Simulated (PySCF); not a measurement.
Compound: C8H6F (doublet state).
Z-matrix (Å and degrees, GFN2-xTB geometry), rows numbered from 1:
```
F 
C   1  1.3376
C   2  1.3338  1  126.27
C   3  1.4658  2  109.07  1  -178.23
C   4  1.5464  3  120.06  2    57.78
C   5  1.4808  4  119.27  3    -0.42
C   6  1.3195  5  108.18  4   -59.17
C   7  1.5018  6  114.33  5     9.52
C   4  1.5005  3  107.78  2    -6.65
H   3  1.0735  2  126.70  1     2.15
H   4  1.0804  3  118.87  2  -150.79
H   5  1.0801  4  116.54  9  -112.68
H   6  1.0722  5  123.33  4   124.42
H   8  1.0853  2  116.63  1   -41.35
H   9  1.0769  4  125.14  5   113.86
```

The hyperfine couplings belong to this conformer and change with its torsions.

The species is `C1[C@@H]2[C@H]3[C@@H]2[C@H]([C]=C3)C=1F` [radical].

Computed, not measured: UKS B3LYP, pcH-1 on C F H, non-relativistic, mean-field spin-orbit, GIAO (PySCF). Geometry: GFN2-xTB, one conformer, isolated molecule. A GFN2-xTB geometry isn't a minimum of the functional, and hyperfine couplings can be far from their values at a DFT geometry. No stability test was run, so a lower SCF solution isn't excluded.

(1) Break the g tensor into its mass correction, gauge correction and orbital-Zeeman/spin–orbit terms.

(2) What effective moment and Curie constant follow for a powder?

(3) At 9.78 GHz, how far is the centre of the isotropic spectrum from where a free electron (g = 2.002319) resonates?

(4) What are the electron Larmor frequencies g μB B/h along the three axes at 330 mT?

(5) In a frozen sample, at which fields do the three g values resonate at 9.5, 34, 94 and 263 GHz (hyperfine left aside), and which band first spreads them over more than twice a line width of 1.0 mT?

## Answers

(1) 
| Δg (ppm) | 1 | 2 | 3 |
| --- | --- | --- | --- |
| relativistic mass correction | -165 | -165 | -165 |
| gauge correction | 19 | 20 | -7 |
| orbital Zeeman/spin–orbit | -474 | 23 | 301 |
| total | -620 | -122 | 129 |

So g = 2.00170, 2.00220, 2.00245 and g_iso = 2.00212; the tensor is rhombic: the two nearest values differ by 33 % of g3 − g1. Axes: g1 points within 13° of the C6–H13 bond.

(2) With the mean of g² = 4.0085 and S(S+1) = 0.75: μ_eff = √(⟨g²⟩S(S+1)) = 1.734 μB and χT = 0.12505·⟨g²⟩·S(S+1) = 0.376 cm³ K/mol (cgs; spin-Hamiltonian part alone).

(3) B = hν/(g μB) with μB/h = 13.99624 MHz/mT gives 348.97 mT for the free electron and 349.01 mT at g_iso, 0.04 mT higher.

(4) 9.2454, 9.2477, 9.2488 GHz for g1, g2 and g3, a range of 3.5 MHz.

(5) 
| band | GHz | B(g3) mT | B(g2) mT | B(g1) mT | spread mT |
| --- | --- | --- | --- | --- | --- |
| X | 9.5 | 338.96 | 339.00 | 339.09 | 0.13 |
| Q | 34.0 | 1213.13 | 1213.28 | 1213.58 | 0.45 |
| W | 94.0 | 3353.94 | 3354.36 | 3355.19 | 1.25 |
| J | 263.0 | 9383.89 | 9385.06 | 9387.40 | 3.51 |

The spread grows in proportion to the frequency. J band is the first where it exceeds 2.0 mT.

The largest Mulliken spin populations are on C7 (+0.98), C6 (-0.11) and C5 (+0.07). No atom but C7 exceeds +0.15.

The HOMO–LUMO gaps are 6.14 eV among the α and 3.80 eV among the β orbitals.

Time and hardware: the PySCF run behind this (15 atoms in its input) took 72 s on one thread of Arm Neoverse V2, with a peak memory of 1 GiB. The host was shared with other jobs.
